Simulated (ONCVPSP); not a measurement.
## Pseudopotential generation for platinum (Pt): ONCV, PBE, scalar-relativistic.

| Quantity | Value |
| --- | --- |
| Element | Pt (Z = 78) |
| Generator | ONCVPSP 4.0.1 |
| Type | optimised norm-conserving Vanderbilt (ONCV) |
| Functional | PBE |
| Relativity | scalar-relativistic |
| Frozen core | [Kr] 4d10 4f14 5s2 |
| Valence charge | 16 |
| Reference configuration | 5p6 5d9 6s0.75 6p0.25 |
| Partial waves | 6s: rc 2.45 bohr, ncon 4, nbas 8, qcut 3.1 1/bohr, 1 projector; 5p+6p: rc 2.20 bohr, ncon 4, nbas 8, qcut 7.8 1/bohr, 2 projectors; 5d: rc 1.60 bohr, ncon 4, nbas 8, qcut 5.7 1/bohr, local |
| Local potential | the d channel |
| Core correction | none |

All-electron outer shells of the reference configuration (PBE, scalar-relativistic, ld1.x):

```
shell  level (eV)  outermost node (bohr)  outermost maximum (bohr)
   5s     -102.39                   0.49                      0.87
   4f      -70.64                      –                      0.38
   5p      -56.59                   0.53                      0.98
   5d       -6.69                   0.57                      1.26
   6s       -6.08                   1.14                      2.38
   6p       -1.16                   1.36                      3.64
```

Task: Does the generator finish with these settings?

Result: No. ONCVPSP 4.0.1 stopped with "ERROR pspot: first pseudo wave function has node, program will stop": the optimised pseudo-wave of the first projector has a node, so the radial equation cannot be inverted for a potential. It happened in the s channel.

Timing: the ONCVPSP run behind this lasted 0.47 s of wall time on one thread (processor not recorded).
